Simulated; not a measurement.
Reactions of `CC(C)[NH][AlH][F]`.

Computed with an electronic-structure code on PBE0-D4/def2-TZVP structures; ΔE is electronic, products minus reactants. CCSD(T)/CBS adds triple-zeta CCSD(T) − MP2 to the extrapolated MP2 energy (def2 sets, frozen cores). This one scheme is used for every species, atoms too. DFT in def2-TZVPP. Open shells (•) are unrestricted, without spin–orbit coupling. Spin–orbit coupling would lower the free atoms: a little for Al, C, F. Bonds to Ge are less sure, by a few kJ/mol each and by 10 to 20 or more in all where they break to atoms, as the def2 sets lack core-valence functions. Scalar relativity is left out up to krypton. Each species was taken in one conformer, which may not be the lowest. Close contacts that the SMILES don't draw, and that count in the energies: Al···F 1.96 Å in `FC[S][AlH][F]`.

```json
{"reaction": "`CC(C)[NH][AlH][F]` → Al• + 3 C• + F• + 9 H• + N•", "CCSD(T)/CBS(def2) (eV)": "?"}
{"reaction": "`CC(C)[NH][AlH][F]` + `C[BH][GeH3]` → `C[B]([GeH3])[AlH][F]` + `CC(C)N`", "CCSD(T)/CBS(def2) (eV)": "?"}
{"reaction": "`CC(C)[NH][AlH][F]` + `BF` → `F[BH][AlH][F]` + `CC(C)N`", "CCSD(T)/CBS(def2) (eV)": "1.46"}
{"reaction": "`CC(C)[NH][AlH][F]` + HCl → `CC(C)[NH][AlH][Cl]` + H–F", "CCSD(T)/CBS(def2) (eV)": "0.18"}
{"reaction": "`CC(C)[NH][AlH][F]` + CH₃SH → `C[S][AlH][F]` + `CC(C)N`", "CCSD(T)/CBS(def2) (eV)": "-0.14"}
{"reaction": "`CC(C)[NH][AlH][F]` + `C=C(O)[SiH3]` → `C=C([SiH3])[O][AlH][F]` + `CC(C)N`", "CCSD(T)/CBS(def2) (eV)": "-0.43"}
{"reaction": "`CC(C)[NH][AlH][F]` + H₂ → `CC(C)[NH][AlH2]` + H–F", "CCSD(T)/CBS(def2) (eV)": "?"}
{"reaction": "`CC(C)[NH][AlH][F]` + `FCS` → `FC[S][AlH][F]` + `CC(C)N`", "CCSD(T)/CBS(def2) (eV)": "-0.35"}
{"reaction": "`CC(C)[NH][AlH][F]` + H₂S → `[F][AlH][SH]` + `CC(C)N`", "CCSD(T)/CBS(def2) (eV)": "-0.21"}
```

Fill in the missing values. (Estimate.)

Computed: `CC(C)[NH][AlH][F]` → Al• + 3 C• + F• + 9 H• + N•: +59.55 eV; `CC(C)[NH][AlH][F]` + `C[BH][GeH3]` → `C[B]([GeH3])[AlH][F]` + `CC(C)N`: +1.26 eV; `CC(C)[NH][AlH][F]` + H₂ → `CC(C)[NH][AlH2]` + H–F: +1.74 eV.

Largest T1 diagnostic: 0.018, for Al•.

Wall times of runs on species here (2 to 15 atoms): PBE0-D4/def2-TZVPP single point (19 runs), 0.05 to 22 s each on 2 to 4 threads, plus one NVIDIA H100 GPU for 2 of the runs; CCSD(T)/def2-TZVPP single point (19 runs), 0.1 s to 17 min each on 2 to 4 threads, plus one NVIDIA H100 GPU for 3 of the runs; PBE0-D4/def2-TZVP relaxation (19 runs), 0.15 to 91 s each on 2 to 4 threads, plus one NVIDIA H100 GPU for 2 of the runs; PBE0-D4/def2-TZVP vibrational analysis (16 runs), 0.15 s to 4.3 min each on 2 to 4 threads. They ran on various AMD EPYC, Arm Neoverse and Intel Xeon processors (where recorded). Some hosts and some GPUs were shared, and the program was a development build.
